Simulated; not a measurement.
Species: the xenon ion Xe4+. Configuration: [Kr] 4d10 5s2 5p1 6p1 (not the ground configuration).

Calculated with a radial shooting solver on a logarithmic mesh with Libxc functionals: scalar-relativistic Kohn-Sham, BLYP, spin-polarised, spherical densities, point nucleus; open shells are filled with parallel spins first (spin-orbit coupling, left out, can overturn this in heavy ions).

Energy parts (hartree):
total: -7443.04014
kinetic: 7828.02296
electron-nucleus: -17918.35660
Hartree: 2832.84512
exchange-correlation: -185.55162

Orbitals (lengths in bohr, moments of r in powers of bohr; r(max) is where P^2 peaks):
orbital  occ.  eigenvalue (hartree)   r(max)      <r>
1s up       1             -1265.383  0.01715  0.02665
1s down     1             -1265.380  0.01715  0.02665
2s up       1             -198.5975  0.09696   0.1146
2s down     1             -198.5962  0.09696   0.1146
2p up       3             -178.4149  0.07779   0.1003
2p down     3             -178.4126  0.07779   0.1003
3s up       1             -42.17054   0.2789   0.3064
3s down     1             -42.16816   0.2789   0.3064
3p up       3             -35.65333   0.2728   0.3044
3p down     3             -35.65063   0.2728   0.3044
3d up       5             -25.98633   0.2258   0.2809
3d down     5             -25.98373   0.2258   0.2808
4s up       1              -9.18786   0.6604   0.7157
4s down     1              -9.18211   0.6605   0.7156
4p up       3              -7.12019   0.6925   0.7631
4p down     3              -7.11405   0.6926   0.7627
4d up       5              -4.10197   0.7462   0.8686
4d down     5              -4.09299   0.7461   0.8666
5s up       1              -2.44974    1.549    1.682
5s down     1              -2.40993    1.544    1.684
5p up       1              -1.92034    1.730    1.897
5p down     0              -1.88149    1.730    1.905
6p up       1              -0.87810    3.737    3.813

The highest occupied level is 6p up at -23.894 eV. The configuration is held as typed, so some empty levels lie below it. Summed over all electrons, <r^2> = 42.29 bohr^2, which gives a Langevin (diamagnetic) susceptibility term of -33.5 x 10^-6 cm^3/mol. The density falls to 0.001 e/bohr^3 at r = 4.63 bohr.

The calculation behind this took 0.33 s (wall time) on one thread of Arm Neoverse N1. The host was shared with other jobs.
